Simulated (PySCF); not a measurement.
**Electron correlation in Rn⁺ (radon, charge +1)**

[Xe] 4f14 5d10 6s1 6p6, 2S determinant (an excited configuration). Computed with PySCF 2.14 in x2c-QZVPPall (16s10p9d6f1g, 142 functions), with the spin-free X2C one-electron Hamiltonian (Gaussian nucleus). Frozen: [Kr] 4d10 4f14; 25 electrons correlated.

MP2 pair energies summed by pair of shells (mhartree):

```
 pair   energy  share (%)
5d-5d  -273.55       32.3
5d-6p  -185.96       22.0
6p-6p  -163.90       19.4
5p-5d   -85.12       10.1
5p-5p   -30.16        3.6
5d-6s   -23.75        2.8
5s-5d   -21.24        2.5
6s-6p   -20.00        2.4
5p-6p   -17.88        2.1
5s-5p   -13.29        1.6
5p-6s    -5.07        0.6
5s-5s    -2.86        0.3
5s-6p    -2.20        0.3
5s-6s    -0.72        0.1
```

Total MP2 correlation energy: -845.70 mhartree.

Same-spin part -281.97 and opposite-spin part -563.73 mhartree; SCS-MP2 scales them by 1/3 and 6/5 to -770.46 mhartree.

This basis was not built for core-valence correlation, so the inner-shell part is incomplete.
